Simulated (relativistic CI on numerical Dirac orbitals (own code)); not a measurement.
## Sensitivity of the levels of Cn²²⁺ to α and to the nuclear radius

Method of calculation: Dirac-Coulomb-Breit CI, separate exchange-only KLI orbitals for each configuration, derivatives by finite differences, unscaled Slater integrals, QED left out (own radial code, finite nucleus).

Configurations in the expansion (outside the closed core [Xe] 4f14 5d10 6p6): 5f4.6s2, 5f6, 5f5.6s, 5f3.6s2.7s, 5f2.6s2.7s2. Levels of other configurations are missing.

With x = (α/α₀)² − 1 an excitation energy changes as ω = ω₀ + qx; K = 2q/ω₀ is the relative enhancement. Terms are leading LS components, so labels can repeat. The field-shift factor is F = δν/δ⟨r²⟩ for the transition from the lowest level.

Lowest level 5f4.6s2 5I_4.

| Level | ω₀ (cm⁻¹) | q (cm⁻¹) | K | F (GHz/fm²) |
| --- | --- | --- | --- | --- |
| 5f4.6s2 3F_2 | 23096.5 | -4376 | -0.379 | 1.75 |
| 5f4.6s2 5I_5 | 49072.6 | 53390 | 2.18 | 32.6 |
| 5f4.6s2 5I_4 | 63510.2 | 47490 | 1.5 | 32.8 |
| 5f4.6s2 5F_1 | 66969.6 | 50280 | 1.5 | 35 |
| 5f4.6s2 5I_6 | 68537.3 | 56950 | 1.66 | 38.4 |
| 5f4.6s2 3P_0 | 68578.2 | 784.2 | 0.0229 | -9.17 |
| 5f4.6s2 3K_7 | 73885.2 | 52350 | 1.42 | 37.7 |
| 5f4.6s2 3G_3 | 74081.8 | 50040 | 1.35 | 35.3 |
| 5f4.6s2 5G_2 | 75331.2 | 49700 | 1.32 | 35.8 |
| 5f4.6s2 3M_8 | 77360.8 | 49890 | 1.29 | 37.2 |
| 5f4.6s2 5G_3 | 78041.6 | 50400 | 1.29 | 35.2 |
| 5f4.6s2 3P_2 | 82923.4 | 53270 | 1.28 | 37.3 |
| 5f4.6s2 3G_5 | 92056.3 | 53190 | 1.16 | 39.9 |
| 5f4.6s2 3F_4 | 104213.0 | 56410 | 1.08 | 43.2 |
| 5f4.6s2 5I_6 | 112518.0 | 100700 | 1.79 | 64.3 |
| 5f4.6s2 5D_1 | 113128.1 | 53380 | 0.944 | 30.4 |
| 5f4.6s2 5G_4 | 119448.9 | 63680 | 1.07 | 43.2 |
| 5f4.6s2 5I_7 | 122459.9 | 106800 | 1.74 | 68.4 |
| 5f4.6s2 3H_6 | 125645.4 | 57700 | 0.918 | 37 |
| 5f4.6s2 3M_8 | 128466.5 | 106000 | 1.65 | 69.2 |
| 5f4.6s2 5G_5 | 128686.8 | 74610 | 1.16 | 49.7 |
| 5f4.6s2 5D_2 | 129456.9 | 77870 | 1.2 | 51.1 |
| 5f4.6s2 3H_4 | 130563.3 | 102500 | 1.57 | 66.9 |

At this charge energies of transitions that change n are usually good to better than 1 %, and those within a shell (Δn = 0) to a few per cent. Terms inside the open d or f shell come out 10 to 20 % too wide with unscaled integrals.
